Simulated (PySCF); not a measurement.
This PySCF input asks for the NMR shieldings of SMILES CN(BOB)CCC, C4H13B2NO; the geometry comes from GFN2-xTB.

```python
import basis_set_exchange as bse
import numpy as np
from pyscf import gto, dft
from pyscf.prop import nmr

atoms = """
B     2.246053    2.020347    0.386893
O     1.887711    0.796148    0.601339
B     1.453883   -0.439180    0.805554
N     0.454395   -1.006358   -0.005999
C    -0.054354   -2.343657    0.186720
C    -0.171632   -0.286464   -1.095958
C    -1.592100    0.203105   -0.778600
C    -1.611636    1.168441    0.399252
H     3.134298    2.256315   -0.362480
H     1.689793    2.909932    0.940527
H     1.927827   -1.079022    1.674286
H    -0.003079   -2.909110   -0.749403
H     0.542727   -2.854415    0.937349
H    -1.095911   -2.333459    0.522547
H     0.453521    0.577992   -1.330962
H    -0.205862   -0.936535   -1.981126
H    -2.236524   -0.651232   -0.563236
H    -1.987467    0.698223   -1.667858
H    -1.215564    0.685742    1.289538
H    -2.627084    1.499699    0.605755
H    -0.997915    2.040432    0.185388
"""
names = dict.fromkeys(["B", "O", "N", "C", "H"], "pcSseg-1")
basis = {el: gto.basis.parse(bse.get_basis(n, elements=[el], fmt="nwchem")) for el, n in names.items()}
mol = gto.M(atom=atoms, basis=basis, charge=0, verbose=0)
mf = dft.RKS(mol, xc="PBE0")
mf.grids.level = 2
mf.grids.alignment = dft.numint.BLKSIZE   # the property module wants whole blocks of grid points
mf.conv_tol = 1e-9
mf.kernel()

calc = nmr.RKS(mf)   # GIAO
C = mf.mo_coeff
Co = C[:, mf.mo_occ > 0]
resp = mf.gen_response(singlet=True, hermi=2)
def vind(x):   # induced exchange potential for any number of trial vectors
    d = np.einsum("pi,xij,qj->xpq", C, 2 * x.reshape(-1, C.shape[1], Co.shape[1]), Co, optimize=True)
    return np.einsum("xpq,pi,qj->xij", resp(d - d.transpose(0, 2, 1)), C, Co, optimize=True).ravel()
mo1, _ = nmr.rhf.solve_mo1(calc, with_cphf=vind)
sigma = calc.kernel(mo1)
for i, s in enumerate(sigma):   # ppm
    print("%2d %-2s %9.2f" % (i, mol.atom_pure_symbol(i), np.trace(s) / 3))
```

Task: What does it print?

Result: 
```
 0 B      59.55
 1 O      63.16
 2 B      79.28
 3 N     168.77
 4 C     148.28
 5 C     135.22
 6 C     165.13
 7 C     174.17
 8 H      26.22
 9 H      26.19
10 H      27.14
11 H      29.26
12 H      28.50
13 H      28.71
14 H      28.32
15 H      28.92
16 H      30.01
17 H      30.58
18 H      30.53
19 H      30.66
20 H      31.11
```

These numbers come from an equivalent density-fitted implementation of the same equations, which agrees with the script to about 0.01 ppm for H and up to a few tenths of a ppm for heavy atoms, so last digits may differ.

Size and cost of the density-fitted run: 201 basis functions, 42 s wall time on 1 thread of an Arm Neoverse V1, shared host; peak memory 0.89 GiB.
